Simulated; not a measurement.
The first iterations of a band of CH4Cl2Si (8 atoms, charge 0, multiplicity 1).

The calculation used RKS PBE/6-31G*.

```yaml
movable_images: 5
climbing_image: yes
spring: 5.0 eV/Å²
optimiser: lbfgs
start_path: through a guess of the saddle point
force_threshold: 0.05 eV/Å
iteration_limit: 60
end_points: relaxed
largest_step: 0.02 Å
```

Image 0:

```xyz
8
Properties=species:S:1:pos:R:3
Si 0.077 0.017 0.215
H -0.232 -0.174 1.662
Cl 2.139 0.221 0.055
C -0.765 1.502 -0.550
H -1.861 1.400 -0.473
H -0.459 2.423 -0.027
H -0.496 1.598 -1.614
Cl -0.524 -1.714 -0.768
```

Image 6:

```xyz
8
Properties=species:S:1:pos:R:3
Si -0.194 0.062 -0.135
H 1.702 -0.243 1.227
Cl 2.791 -0.319 1.996
C -1.143 1.584 -0.769
H -2.228 1.499 -0.575
H -0.763 2.509 -0.302
H -1.021 1.671 -1.867
Cl -1.267 -1.491 -1.075
```

| iteration | highest image above the first end (eV) | largest band force component (eV/Å) |
| --- | --- | --- |
| 1 | 3.808 | 3.542 |
| 2 | 3.747 | 2.968 |
| 3 | 3.671 | 2.443 |
| 4 | 3.601 | 2.155 |
| 5 | 3.535 | 1.957 |
| 6 | 3.475 | 1.780 |
| 7 | 3.418 | 1.619 |
| 8 | 3.367 | 1.475 |
| 9 | 3.320 | 1.322 |
| 10 | 3.276 | 1.195 |
| 11 | 3.236 | 1.074 |
| 12 | 3.199 | 0.967 |
| 13 | 3.164 | 0.910 |
| 14 | 3.131 | 0.853 |
| 15 | 3.100 | 0.797 |
| 16 | 3.071 | 0.741 |
| 17 | 3.043 | 0.686 |
| 18 | 3.017 | 0.629 |
| 19 | 2.992 | 0.575 |
| 20 | 2.969 | 0.519 |

Task: Does the band converge within its limit, and where does its top end?

Result: It did not converge within its limit. It ended after 60 iterations with the highest image 2.829 eV above the first end. The band didn't meet its force threshold, so its energies are provisional: the largest band force was still 0.15 eV/Å, and over the last iterations the top stayed at 2.83 eV. The orbitals stay closed-shell, which can raise the energy where a bond breaks towards radicals; this wasn't checked here.

Run time: 13 min on 1 thread of Arm Neoverse V1 (shared host), peak memory 0.13 GiB.
